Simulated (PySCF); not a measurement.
Geometry (Å), atoms numbered from 1 in this order:
```xyz
22

In   -1.297   -1.028   -0.508
H    -1.134   -2.577   -1.231
H    -2.647   -0.024   -0.118
O     0.227    0.266   -1.356
C    -0.066    1.339   -2.215
C     1.185    1.858   -2.893
In    1.664    0.403    0.265
H     3.007   -0.596   -0.116
H     1.491    1.963    0.983
O     0.129   -0.875    1.124
C    -0.284   -0.768    2.465
C    -1.179   -1.924    2.858
H    -0.783    1.003   -2.988
H    -0.562    2.163   -1.664
H     1.908    2.239   -2.152
H     0.949    2.688   -3.577
H     1.674    1.058   -3.469
H     0.607   -0.761    3.120
H    -0.811    0.192    2.641
H    -1.472   -1.856    3.916
H    -2.107   -1.927    2.260
H    -0.663   -2.883    2.698
```

scalar relativity only through the core potential, in vacuum, rapidly exchanging positions averaged, a single conformation. Geometry: PBE0-D3(BJ)/def2-SVP; σ from GIAO-PBE0/pcSseg-1 (def2-TZVP on In); PySCF 2.14.

References, each an isolated molecule treated in the same way: TMS for ¹³C and ¹H; ¹⁷O against H2O.

```json
{"atoms": "H2/H3/H8/H9", "nucleus": "¹H", "count": "4", "δ (ppm)": "5.32"}
{"atoms": "O4/O10", "nucleus": "¹⁷O", "count": "2", "δ (ppm)": "50.1"}
{"atoms": "H13/H14/H18/H19", "nucleus": "¹H", "count": "4", "δ (ppm)": "?"}
{"atoms": "C6/C12", "nucleus": "¹³C", "count": "2", "δ (ppm)": "23.9"}
{"atoms": "C5/C11", "nucleus": "¹³C", "count": "2", "δ (ppm)": "64.2"}
{"atoms": "H15/H16/H17/H20/H21/H22", "nucleus": "¹H", "count": "6", "δ (ppm)": "?"}
```

Question: Fill in the missing shifts.

Answer: 
- H13/H14/H18/H19: 3.77 ppm, hydrogen on a carbon bonded to C, O
- H15/H16/H17/H20/H21/H22: 1.20 ppm, hydrogen on a carbon bonded to C

In is described by an effective core potential, so it has no shielding of its own here; spin–orbit effects on the atoms bonded to it, which can be large, are absent, and the values of these neighbours are rough. Shifts are as computed, not scaled to solution data. Of 1211 compounds with measured shifts, 218 miss one by over three times the rms of a fit or turn the order of signals round; such compounds aren't used in these exercises. Experimental scales use liquid or dissolved standards, which lie at an offset from isolated H2O (liquid H2O: subtract about 36 ppm).

Run time: the PBE0/pcSseg-1 In:def2-TZVP NMR shielding run behind this (22 atoms in its input) needed 3.6 min (wall time) on one thread of AMD EPYC, with a peak memory of 1.5 GiB. The host was shared with other jobs, which can slow a run.
